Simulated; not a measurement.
Total energies of InEt2(iBu) (C₈H₁₉In) from the program at PBE0-D4/def2-TZVP, gas phase (1 Eh = 27.2114 eV = 2625.5 kJ/mol). The reference geometry is relaxed at r2SCAN-D4/def2-SVP.

```xyz
28

In   -0.151   -0.477   -0.587
C    -1.335   -2.319   -0.374
C    -1.278   -3.224   -1.607
H    -2.379   -2.014   -0.173
H    -0.988   -2.858    0.525
H    -1.903   -4.129   -1.491
H    -1.632   -2.709   -2.517
H    -0.252   -3.577   -1.817
C    -0.696    0.951   -2.169
C     0.280    2.107   -2.369
H    -1.705    1.326   -1.914
H    -0.830    0.376   -3.103
H    -0.052    2.806   -3.158
H     0.409    2.702   -1.449
H     1.285    1.754   -2.658
C     1.579   -0.077    0.727
C     1.180    0.684    1.998
C     0.159   -0.097    2.825
C     0.658    2.084    1.675
H     2.333    0.494    0.157
H     2.034   -1.048    0.988
H     2.085    0.810    2.629
H    -0.796   -0.205    2.274
H    -0.071    0.410    3.777
H     0.517   -1.113    3.058
H    -0.270    2.029    1.074
H     1.392    2.662    1.091
H     0.425    2.654    2.589
```

| state | geometry | energy (Eh) |
| --- | --- | --- |
| charge 0 singlet | reference | -506.13706 |
| charge 1 doublet | reference | -505.84318 |
| charge -1 doublet | reference | -506.12816 |
| free In atom (doublet) | – | -190.11398 |
| free C atom (triplet) | – | -37.80537 |
| free H atom (doublet) | – | -0.50104 |

In the def2 sets In takes a core potential; there is no spin–orbit coupling.

Problem. Work out the vertical ionisation energy to the doublet.

Solution. E(charge 1 doublet) − E(charge 0 singlet) = -505.84318 − (-506.13706) = 0.29388 Eh = 8.00 eV. For comparison, −ε of the highest occupied level is 6.36 eV at this level, 1.64 eV less.

Problem. Work out the vertical electron affinity, to the doublet.

Solution. E(charge 0 singlet) − E(charge -1 doublet) = -506.13706 − (-506.12816) = -0.00890 Eh = -0.24 eV; negative, so the extra electron isn't bound. The basis lacks diffuse functions, which makes affinities too small.

Problem. Give the fundamental gap IE − EA, the Mulliken electronegativity (IE + EA)/2 and the hardness (IE − EA)/2.

Solution. From the values in Eh: IE − EA = 0.29388 − (-0.00890) = 0.30278 Eh = 8.24 eV; (IE + EA)/2 = 3.88 eV; (IE − EA)/2 = 4.12 eV. The HOMO–LUMO gap of the same run is 5.38 eV, 2.86 eV smaller than the fundamental gap.

Problem. What is the binding energy per atom against free atoms?

Solution. Atoms: 1 × (-190.11398) + 8 × (-37.80537) + 19 × (-0.50104) = -502.07670 Eh. Binding: -502.07670 − (-506.13706) = 4.06036 Eh = 110.49 eV, or 3.95 eV for each of 28 atoms (no zero-point energy, no counterpoise term).

At PBE0-D4/def2-TZVP the highest occupied level of the charge -1 doublet lies above zero (up to 1.60 eV). By energy differences it is unbound by 0.24 eV (vertical, to the charge 0 singlet, at PBE0-D4/def2-TZVP) and held by the finite basis.

Time and hardware: 3 timed runs behind this (PBE0-D4/def2-TZVP single point; inputs of 28 atoms) needed 14 s to 2.2 min of wall time each, on 4 threads of Arm Neoverse V2. Launch command: `dft run in.yaml --threads 4 --pin off --events-out ev --progress --plain --max-ram 6963MiB`. The hosts were shared with other jobs. The program was a development build.
